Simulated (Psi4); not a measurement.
Psi4 was given this input:
```
memory 2 GB

molecule {
0 1
Si   -3.56818412   -0.27164881    0.64494300
C    -1.71039351   -0.11455873    0.92642355
C    -0.78842390   -0.07283144   -0.03407084
Si    1.06829608    0.08602837    0.22954595
Cl    1.99337781   -1.50131496   -0.61860315
Cl    1.72147436    1.77799925   -0.66839878
H    -4.22433253    0.90389302    1.22231078
H    -3.83371254   -0.35223252   -0.79113788
H    -4.03760397   -1.48295991    1.32188880
H    -1.37609087   -0.05350081    1.95598035
H    -1.12776689   -0.13425154   -1.06372331
H     1.43835702    0.13844609    1.63675271
}

set {
  basis def2-sv(p)
  freeze_core true
}

energy('mp2')
print_variables()
```

Problem. What does this run give for the number of basis functions, MP2 correlation energy, nuclear repulsion energy, total energy?

Solution. 
| Property | Result |
|---|---|
| number of basis functions | 112 |
| MP2 correlation energy | -0.6701 Eh |
| nuclear repulsion energy | 468.5292 Eh |
| total energy | -1576.3067 Eh |
